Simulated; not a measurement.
# Ligand exchange: Si(CH3)2(OH)(SiH3) + Sc(CH3)2(OH) → Si(CH3)(OH)2(SiH3) + Sc(CH3)3

Gas-phase species: Si(CH3)2(OH)(SiH3), singlet; Sc(CH3)2(OH), singlet; Si(CH3)(OH)2(SiH3), singlet; Sc(CH3)3, singlet. The partners trade CH3 for OH: Si–CH3 and Sc–OH bonds give way to Si–OH and Sc–CH3.

Shapes, held fixed at every level: PBE0-D4/def2-TZVP. Flexible molecules stand in one conformer, not always the lowest. Programs: an electronic-structure code. Electronic energies: no zero-point or thermal term.

```json
{"level": "HF/def2-TZVPP", "kind": "Hartree–Fock", "ΔE (kJ/mol)": "+96.0", "less CCSD(T)/def2-TZVPP": "-10.3"}
{"level": "PBE-D4/def2-TZVPP", "kind": "GGA", "ΔE (kJ/mol)": "+103.0", "less CCSD(T)/def2-TZVPP": "-3.3"}
{"level": "r2SCAN-D4/def2-TZVPP", "kind": "meta-GGA", "ΔE (kJ/mol)": "+98.5", "less CCSD(T)/def2-TZVPP": "-7.8"}
{"level": "PBE0-D4/def2-TZVPP", "kind": "global hybrid", "ΔE (kJ/mol)": "+101.5", "less CCSD(T)/def2-TZVPP": "-4.8"}
{"level": "MP2/def2-TZVPP", "kind": "perturbation theory", "ΔE (kJ/mol)": "+110.2", "less CCSD(T)/def2-TZVPP": "+3.9"}
{"level": "CCSD/def2-TZVPP", "kind": "coupled cluster or CI", "ΔE (kJ/mol)": "+104.5", "less CCSD(T)/def2-TZVPP": "-1.8"}
{"level": "CCSD(T)/def2-TZVPP", "kind": "coupled cluster or CI", "ΔE (kJ/mol)": "+106.3", "less CCSD(T)/def2-TZVPP": "0.0"}
```

The highest level, CCSD(T)/def2-TZVPP, gives ΔE = +106.3 kJ/mol; the levels span +96.0 to +110.2. The column of differences is taken from that level and isn't an error. No measured value is set beside it here. Outer-core shells of Sc are correlated, in sets that cover them unevenly.

Run times: 17 timed runs behind this (inputs of 11 to 15 atoms) took 2.5 s to 3.1 min of wall time each (median 5.5 s), on 2 to 4 threads of various AMD EPYC, Arm Neoverse and Intel Xeon processors, plus one NVIDIA H100 GPU for 8 of the runs. The hosts and some GPUs were shared with other jobs. The program was a development build.
